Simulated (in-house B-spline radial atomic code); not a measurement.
## One electron outside the [Ar] 3d10 4s2 (4p1/2)2 core: the livermorium ion Lv⁸³⁺

Computed with a B-spline radial code for spherical atoms, no-pair Dirac-Coulomb Hamiltonian, finite nucleus. Rungs: frozen-core Dirac-Hartree-Fock (DHF); Brueckner orbitals from the second-order correlation potential; the same with the Coulomb interaction screened by the core and the hole-particle interaction summed; Breit and QED terms from differences of relaxed Dirac-Fock atoms, where computed. Partial waves beyond l = 6 are extrapolated. The tables show a selection of states; those near core-excited levels, with erratic corrections or far from their DHF start are never shown.

The shells are closed in jj coupling only; the real ground state mixes other jj configurations.

The configuration is carried over from the isoelectronic series.

Command:
```bash
python run_mb.py task.json out
```
Settings (nuclear radius in fm, box in bohr, cutoff in hartree; a minus after a letter marks j = l - 1/2):
```
basis_form          2
Z                   116
core_configuration  [Ar] 3d10 4s2 4p-2
rms_radius          6.12259
mass_number         293
speed_of_light      137.036
box_radius          2.871
lmax                6
intervals           56
virtual_cutoff      26912.0
```

Run time, properties included: 57 s on 1 thread of Intel(R) Xeon(R) 6975P-C, with other jobs on the host.

Removal energies (eV):

```csv
state,DHF,second order,screened,Breit + QED,final
4p3/2,7250.8,7253.43,7253.34,-10.5,7242.8
4d3/2,6932.74,6935.68,6935.59,-7.99,6927.6
4d5/2,6711.83,6716.31,6716.1,-5.24,6710.86
4f5/2,6377.29,?,?,?,?
4f7/2,6305.17,?,?,?,?
```

Task: What does correlation do to 4f7/2?

Result: It adds 4.259 eV to the removal energy in second order and 4.2 eV with screening, giving 6309.37 eV before Breit and QED terms, which weren't computed for this state.

Task: What does correlation do to 4f5/2?

Result: It adds 4.302 eV to the removal energy in second order and 4.158 eV with screening, giving 6381.45 eV before Breit and QED terms, which weren't computed for this state.

Electric-dipole lines from 4p3/2 (reduced matrix elements in atomic units, length form, static core polarisation, sign of DHF taken positive):

```json
{"upper": "4d3/2", "DHF": "0.1096", "+ core polarisation": "0.1012", "+ Brueckner": "0.1012", "λ (nm)": "3.9334", "A (s⁻¹)": "8.52e+10"}
{"upper": "4d5/2", "DHF": "0.3395", "+ core polarisation": "0.3183", "+ Brueckner": "0.3181", "λ (nm)": "2.3308", "A (s⁻¹)": "2.7e+12"}
```

Magnetic hyperfine constants per unit nuclear g factor (MHz, nucleus as a uniformly magnetised ball; they apply to isotopes with nuclear spin):

| state | DHF | + core polarisation | + Brueckner |
| --- | --- | --- | --- |
| 4p3/2 | 364800 | 352000 | 352500 |
